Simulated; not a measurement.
Relaxation of C2H8Cl2Si2 (drawn as C[Si@H](Cl)C[SiH2]Cl). Method: PBE0/def2-TZVP, restricted.

Input:
```yaml
crystal:
  periodic: [false, false, false]
  atoms:
    - { symbol: Si, position_ang: [1.9222, -0.3104, -0.0563] }
    - { symbol: C, position_ang: [-1.7064, -0.9933, 0.2698] }
    - { symbol: Cl, position_ang: [-2.3258, 2.1495, -0.1357] }
    - { symbol: Si, position_ang: [-0.9303, 0.6978, 0.436] }
    - { symbol: C, position_ang: [0.5751, 0.8324, -0.6638] }
    - { symbol: Cl, position_ang: [3.624, -0.0703, -1.2511] }
    - { symbol: H, position_ang: [2.2539, 0.0184, 1.338] }
    - { symbol: H, position_ang: [1.4656, -1.7055, -0.1388] }
    - { symbol: H, position_ang: [-1.9523, -1.1837, -0.795] }
    - { symbol: H, position_ang: [-2.634, -1.0337, 0.8767] }
    - { symbol: H, position_ang: [-0.9979, -1.7663, 0.6306] }
    - { symbol: H, position_ang: [-0.5426, 0.9265, 1.8358] }
    - { symbol: H, position_ang: [0.2996, 0.562, -1.7038] }
    - { symbol: H, position_ang: [0.9488, 1.8766, -0.6425] }
basis:
  gaussian: { orbitals: def2-TZVP }
hamiltonian:
  xc: pbe0
magnetization:
  spin_polarized: false
relax:
  f_tol: 0.004
  max_steps: 150
  escape_saddle: false
```

Output:

```
[...]
relax step   4: F+E_penalty+E_count = -42993.37945427 eV  Δ(F+E_penalty+E_count) = -2.679e-3 eV  max|allowed force component| = 8.289e-2 eV/Å  Δτ_max = 0.0786 Å  (30 SCF iters, accepted)
these checks for a lower state are left out or cut short: starts, cluster_reference, orbital_swaps, neighbouring_geometries, increment
integrals: 0.27 GiB planned
1784 factors; their error is unknown
mean field: 2.17 GiB planned
mean field -42993.37496739 eV, -1579.9773880955 hartree, gradient 1.1e-5 eV, S^2 0.000000; 0 other end points of the search recorded, 0 dependent functions left out
the calculation of the forces begins
reference -42993.37500622 eV, -1579.9773895223 hartree; 41, 41 occupied and 217, 217 virtual orbitals, 1784 factors
relax step   5: F+E_penalty+E_count = -42993.37496739 eV  Δ(F+E_penalty+E_count) = +4.487e-3 eV  max|allowed force component| = 3.240e-1 eV/Å  Δτ_max = 0.0484 Å  (30 SCF iters, rejected (line search))
these checks for a lower state are left out or cut short: starts, cluster_reference, orbital_swaps, neighbouring_geometries, increment
integrals: 0.27 GiB planned
1784 factors; their error is unknown
mean field: 2.17 GiB planned
mean field -42993.38151983 eV, -1579.9776288931 hartree, gradient 1.0e-5 eV, S^2 0.000000; 0 other end points of the search recorded, 0 dependent functions left out
the calculation of the forces begins
reference -42993.38155858 eV, -1579.9776303171 hartree; 41, 41 occupied and 217, 217 virtual orbitals, 1784 factors
relax step   6: F+E_penalty+E_count = -42993.38151983 eV  Δ(F+E_penalty+E_count) = -2.066e-3 eV  max|allowed force component| = 1.501e-2 eV/Å  Δτ_max = 0.0242 Å  (30 SCF iters, accepted)
these checks for a lower state are left out or cut short: starts, cluster_reference, orbital_swaps, neighbouring_geometries, increment
integrals: 0.27 GiB planned
1784 factors; their error is unknown
mean field: 2.18 GiB planned
mean field -42993.38200601 eV, -1579.9776467599 hartree, gradient 1.0e-5 eV, S^2 0.000000; 0 other end points of the search recorded, 0 dependent functions left out
the calculation of the forces begins
reference -42993.38204477 eV, -1579.9776481844 hartree; 41, 41 occupied and 217, 217 virtual orbitals, 1784 factors
relax step   7: F+E_penalty+E_count = -42993.38200601 eV  Δ(F+E_penalty+E_count) = -4.862e-4 eV  max|allowed force component| = 5.724e-3 eV/Å  Δτ_max = 0.0290 Å  (30 SCF iters, accepted)
these checks for a lower state are left out or cut short: starts, cluster_reference, orbital_swaps, neighbouring_geometries, increment
integrals: 0.27 GiB planned
1784 factors; their error is unknown
mean field: 2.18 GiB planned
mean field evaluation 64: about -42993.3499 eV, gradient 9.1e-5 eV
mean field -42993.34984965 eV, -1579.9764650354 hartree, gradient 1.1e-5 eV, S^2 0.000000; 0 other end points of the search recorded, 0 dependent functions left out
the calculation of the forces begins
reference -42993.34988840 eV, -1579.9764664594 hartree; 41, 41 occupied and 217, 217 virtual orbitals, 1784 factors
relax step   8: F+E_penalty+E_count = -42993.34984965 eV  Δ(F+E_penalty+E_count) = +3.216e-2 eV  max|allowed force component| = 7.349e-1 eV/Å  Δτ_max = 0.0454 Å  (31 SCF iters, rejected (line search))
these checks for a lower state are left out or cut short: starts, cluster_reference, orbital_swaps, neighbouring_geometries, increment
integrals: 0.27 GiB planned
1784 factors; their error is unknown
mean field: 2.18 GiB planned
mean field -42993.38212785 eV, -1579.9776512373 hartree, gradient 1.1e-5 eV, S^2 0.000000; 0 other end points of the search recorded, 0 dependent functions left out
the calculation of the forces begins
reference -42993.38216662 eV, -1579.9776526621 hartree; 41, 41 occupied and 217, 217 virtual orbitals, 1784 factors
relax step   9: F+E_penalty+E_count = -42993.38212785 eV  Δ(F+E_penalty+E_count) = -1.218e-4 eV  max|allowed force component| = 2.733e-3 eV/Å  Δτ_max = 0.0129 Å  (31 SCF iters, accepted)
these checks for a lower state are left out or cut short: starts, cluster_reference, orbital_swaps, neighbouring_geometries, increment
integrals: 0.27 GiB planned
1784 factors; their error is unknown
mean field: 2.17 GiB planned
mean field -42993.38218075 eV, -1579.9776531816 hartree, gradient 1.1e-5 eV, S^2 0.000000; 0 other end points of the search recorded, 0 dependent functions left out
the calculation of the forces begins
reference -42993.38221953 eV, -1579.9776546068 hartree; 41, 41 occupied and 217, 217 virtual orbitals, 1784 factors
relax step  10: F+E_penalty+E_count = -42993.38218075 eV  Δ(F+E_penalty+E_count) = -5.291e-5 eV  max|allowed force component| = 3.786e-3 eV/Å  Δτ_max = 0.0159 Å  (31 SCF iters, accepted)
these checks for a lower state are left out or cut short: starts, cluster_reference, orbital_swaps, neighbouring_geometries, increment
integrals: 0.27 GiB planned
1784 factors; their error is unknown
mean field: 2.17 GiB planned
mean field -42993.38218786 eV, -1579.9776534428 hartree, gradient 1.1e-5 eV, S^2 0.000000; 0 other end points of the search recorded, 0 dependent functions left out
the calculation of the forces begins
reference -42993.38222665 eV, -1579.9776548681 hartree; 41, 41 occupied and 217, 217 virtual orbitals, 1784 factors
relax step  11: F+E_penalty+E_count = -42993.38218786 eV  Δ(F+E_penalty+E_count) = -7.108e-6 eV  max|allowed force component| = 5.995e-3 eV/Å  Δτ_max = 0.0068 Å  (32 SCF iters, accepted)
these checks for a lower state are left out or cut short: starts, cluster_reference, orbital_swaps, neighbouring_geometries, increment
integrals: 0.27 GiB planned
1784 factors; their error is unknown
mean field: 2.17 GiB planned
mean field -42993.38220843 eV, -1579.9776541985 hartree, gradient 1.1e-5 eV, S^2 0.000000; 0 other end points of the search recorded, 0 dependent functions left out
the calculation of the forces begins
reference -42993.38224721 eV, -1579.9776556238 hartree; 41, 41 occupied and 217, 217 virtual orbitals, 1784 factors
relax step  12: F+E_penalty+E_count = -42993.38220843 eV  Δ(F+E_penalty+E_count) = -2.056e-5 eV  max|allowed force component| = 2.192e-3 eV/Å  Δτ_max = 0.0056 Å  (32 SCF iters, accepted)
these checks for a lower state are left out or cut short: starts, cluster_reference, orbital_swaps, neighbouring_geometries, increment
integrals: 0.27 GiB planned
1784 factors; their error is unknown
mean field: 2.17 GiB planned
mean field evaluation 96: about -42993.2499 eV, gradient 4.0e-1 eV
mean field -42993.38221921 eV, -1579.9776545947 hartree, gradient 1.1e-5 eV, S^2 0.000000; 0 other end points of the search recorded, 0 dependent functions left out
the calculation of the forces begins
reference -42993.38225799 eV, -1579.9776560200 hartree; 41, 41 occupied and 217, 217 virtual orbitals, 1784 factors
relax step  13: F+E_penalty+E_count = -42993.38221921 eV  Δ(F+E_penalty+E_count) = -1.078e-5 eV  max|allowed force component| = 3.208e-3 eV/Å  Δτ_max = 0.0071 Å  (32 SCF iters, accepted)
integrals: 0.27 GiB planned
1784 factors; their error is unknown
mean field: 2.17 GiB planned
mean field -42993.38221921 eV, -1579.9776545946 hartree, gradient 2.1e-5 eV, S^2 0.000000; 1 other end points of the search recorded, 0 dependent functions left out
the calculation of the forces begins
reference -42993.38225799 eV, -1579.9776560200 hartree; 41, 41 occupied and 217, 217 virtual orbitals, 1784 factors
Total energy: -42993.38225799 eV, -1579.9776560200 hartree
Atom 0 at     1.996199    -0.302567    -0.086155 Å, force    -0.000303     0.000814    -0.000007 eV/Å
Atom 1 at    -1.781039    -0.986669     0.283744 Å, force    -0.001377     0.000473    -0.000614 eV/Å
Atom 2 at    -2.289043     2.122261    -0.228027 Å, force    -0.001301    -0.000572     0.000200 eV/Å
Atom 3 at    -0.964221     0.676244     0.427534 Å, force     0.001847     0.001792    -0.000717 eV/Å
Atom 4 at     0.591880     0.803885    -0.596875 Å, force     0.003208    -0.000365    -0.000074 eV/Å
Atom 5 at     3.618777    -0.007763    -1.320996 Å, force     0.000186    -0.000022    -0.000268 eV/Å
Atom 6 at     2.435222    -0.005538     1.298244 Å, force    -0.000689    -0.001042     0.000346 eV/Å
Atom 7 at     1.621291    -1.733725    -0.193189 Å, force     0.000480     0.000491    -0.000614 eV/Å
Atom 8 at    -2.015369    -1.217273    -0.758114 Å, force    -0.000275    -0.000293    -0.000800 eV/Å
Atom 9 at    -2.710944    -1.007786     0.855464 Å, force    -0.001141     0.000349     0.001190 eV/Å
Atom 10 at    -1.124671    -1.772106     0.669088 Å, force     0.001464    -0.000163     0.000633 eV/Å
Atom 11 at    -0.662835     0.998494     1.845067 Å, force    -0.000505    -0.000254     0.000136 eV/Å
Atom 12 at     0.340761     0.592007    -1.642158 Å, force    -0.000367    -0.000682     0.000249 eV/Å
Atom 13 at     0.943892     1.840537    -0.553727 Å, force    -0.001228    -0.000527     0.000340 eV/Å
Dipole moment:    -0.129189    -0.259422     0.099488 e Å
```

Vibrations at the relaxed geometry, end of the output:

```
Atom 6 at     2.435222    -0.005538     1.298244 Å, force    -0.000687    -0.001049     0.000345 eV/Å
Atom 7 at     1.621291    -1.733726    -0.193189 Å, force     0.000461     0.000473    -0.000604 eV/Å
Atom 8 at    -2.015369    -1.217273    -0.758114 Å, force    -0.000257    -0.000286    -0.000810 eV/Å
Atom 9 at    -2.710944    -1.007786     0.855464 Å, force    -0.001146     0.000340     0.001189 eV/Å
Atom 10 at    -1.124671    -1.772106     0.669088 Å, force     0.001476    -0.000167     0.000641 eV/Å
Atom 11 at    -0.662835     0.998494     1.845067 Å, force    -0.000512    -0.000259     0.000134 eV/Å
Atom 12 at     0.340761     0.592007    -1.642158 Å, force    -0.000405    -0.000702     0.000248 eV/Å
Atom 13 at     0.943892     1.840537    -0.553727 Å, force    -0.001212    -0.000530     0.000326 eV/Å
Dipole moment:    -0.129188    -0.259422     0.099488 e Å
Vibrations: 21.96 54.32 75.51 157.24 161.95 185.99 224.00 245.13 474.97 520.07 550.15 613.23 652.79 686.89 715.48 748.94 783.55 817.44 836.06 878.88 897.00 955.73 1019.82 1062.33 1281.57 1386.16 1441.22 1448.03 2228.98 2238.11 2246.35 3050.88 3054.42 3112.71 3134.10 3145.99 cm⁻¹, zero-point energy 2.548368 eV
```

Outcome: the intended bonds are there; minimum. Bonds are judged by distance (1.2 times the sum of covalent radii, 1.32 for bridging hydrogen, 1.5 where pieces are held stiffly; atoms across a flat four-ring of two O, N, S or halogen bridges, and doubly bridged s-block atoms, are not joined).
